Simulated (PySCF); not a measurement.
Identify the unknown among the candidates.

All candidates are C7H10O.

- NMR, other nuclei: isotropic shieldings of nuclei other than C and H, by class: 226 (1 O) ppm [GIAO PBE0/pcSseg-1]
- 1H NMR: chemical shifts (computed TMS as zero) by class: 6.15 (1 H), 6.11 (1 H), 4.52 (1 H), 3.66 (3 H), 2.34 (2 H), 2.17 (2 H) ppm [GIAO PBE0/pcSseg-1]
- UV, first state: lowest singlet excitation: 4.65 eV (267 nm, f = 0.069) [TDDFT PBE0/def2-SVPD]
- Triplet: lowest triplet excitation (Tamm–Dancoff): 2.96 eV [TDA PBE0/def2-SVPD]
- Dipole: 1.05 D [PBE0/def2-SVPD]
- 13C NMR: chemical shifts (computed TMS as zero) by class: 162.6 (1 C), 136.3 (1 C), 132.4 (1 C), 94.9 (1 C), 55.1 (1 C), 26.6 (1 C), 25.3 (1 C) ppm [GIAO PBE0/pcSseg-1]
- UV, strongest line: among the 6 lowest singlet transitions: S6 at 6.63 eV (187 nm, f = 0.075) [TDDFT PBE0/def2-SVPD]
- Rotational structure: rotational constants A, B, C: 4.569, 1.490, 1.169 GHz [GFN2-xTB]

Gas-phase values; electronic properties from PySCF, density fitting. Levels stand in brackets. Geometry: GFN2-xTB, one conformer, isolated molecule. Each NMR value is the plain mean over a class of atoms that symmetry, rotation or inversion makes alike.

Question: Which candidate is it?
A. `COC1=CCCC=C1`
B. `C=CC(=O)C(=C)CC`
C. `CCCc1ccoc1`

Answer: A. It is `COC1=CCCC=C1`. Numbering: `[CH3:1][O:2][C:3]1=[CH:4][CH2:5][CH2:6][CH:7]=[CH:8]1`. Its formula, C7H10O, gives 3 degrees of unsaturation: 1 ring and 2 π bonds in the structure found. 7 carbons fall into 7 classes; from least to most shielded: vinylic carbon bearing oxygen [C3] (162.6 ppm), alkene CH carbon [C7] (136.3 ppm), alkene CH carbon [C8] (132.4 ppm), alkene CH carbon [C4] (94.9 ppm), methoxy carbon [C1] (55.1 ppm), allylic carbon [C6] (26.6 ppm), allylic carbon [C5] (25.3 ppm). Hydrogen classes from least to most shielded: 1 H on an alkene CH carbon, C7 (6.15 ppm), 1 H on an alkene CH carbon, C8 (6.11 ppm), 1 H on an alkene CH carbon, C4 (4.52 ppm), 3 H on a methoxy carbon, C1 (3.66 ppm, a mean of values up to 0.5 ppm apart in this geometry), 2 H on an allylic carbon, C5 (2.34 ppm), 2 H on an allylic carbon, C6 (2.17 ppm). The other shieldings belong to: 226 ppm, ether oxygen [O2]. S1 is mainly HOMO→LUMO (weight 0.98); the largest Löwdin shares of the orbital it empties are 0.29 on an alkene CH carbon, 0.17 on the vinylic carbon bearing oxygen, 0.13 on an alkene CH carbon and 0.11 on the ether oxygen, of the orbital it fills 0.26 on an alkene CH carbon, 0.19 on an alkene CH carbon, 0.16 on an alkene CH carbon and 0.13 on the vinylic carbon bearing oxygen. The optimised geometry has point group C1 and is an asymmetric top.

The others, at the same levels:
- `C=CC(=O)C(=C)CC` fails: its computed 13C shifts are 197.3 (1 C), 165.4 (1 C), 141.2 (1 C), 140.2 (1 C), 125.6 (1 C), 32.3 (1 C), 17.2 (1 C) ppm, 1H shifts are 7.04 (1 H), 6.99 (1 H), 6.20 (1 H), 5.97 (1 H), 5.77 (1 H), 2.62 (2 H), 0.97 (3 H) ppm and rotational constant A is 3.344 GHz (against 4.569 GHz).
- `CCCc1ccoc1` fails: its computed 13C shifts are 148.1 (1 C), 145.6 (1 C), 131.7 (1 C), 117.8 (1 C), 30.5 (1 C), 27.2 (1 C), 14.1 (1 C) ppm and 1H shifts are 7.51 (1 H), 7.37 (1 H), 6.53 (1 H), 2.56 (2 H), 1.48 (2 H), 0.90 (3 H) ppm.

Each candidate is one conformer, not necessarily the lowest. The conformers computed, where there is a choice (atom-mapped SMILES and torsion angles):
- `[CH3:1][O:2][C:3]1=[CH:4][CH2:5][CH2:6][CH:7]=[CH:8]1`: C1–O2–C3–C4 0°
- `[CH2:1]=[CH:2][C:3](=[O:4])[C:5](=[CH2:6])[CH2:7][CH3:8]`: C1–C2–C3–O4 -10°, C2–C3–C5–C6 -38°, C3–C5–C7–C8 -74°
- `[CH3:1][CH2:2][CH2:3][c:4]1[cH:5][cH:6][o:7][cH:8]1`: C1–C2–C3–C4 -67°, C2–C3–C4–C5 -81°

Wall time of the runs with 18 atoms in the input: PBE0/pcSseg-1 NMR shielding (3 runs), 26 to 44 s each; TDDFT PBE0/def2-SVPD, 65 s. They ran on one thread of Intel Xeon at 2.7 GHz (where recorded). The times give a sense of scale, and aren't a controlled comparison. Some hosts were shared, so the times are rough.
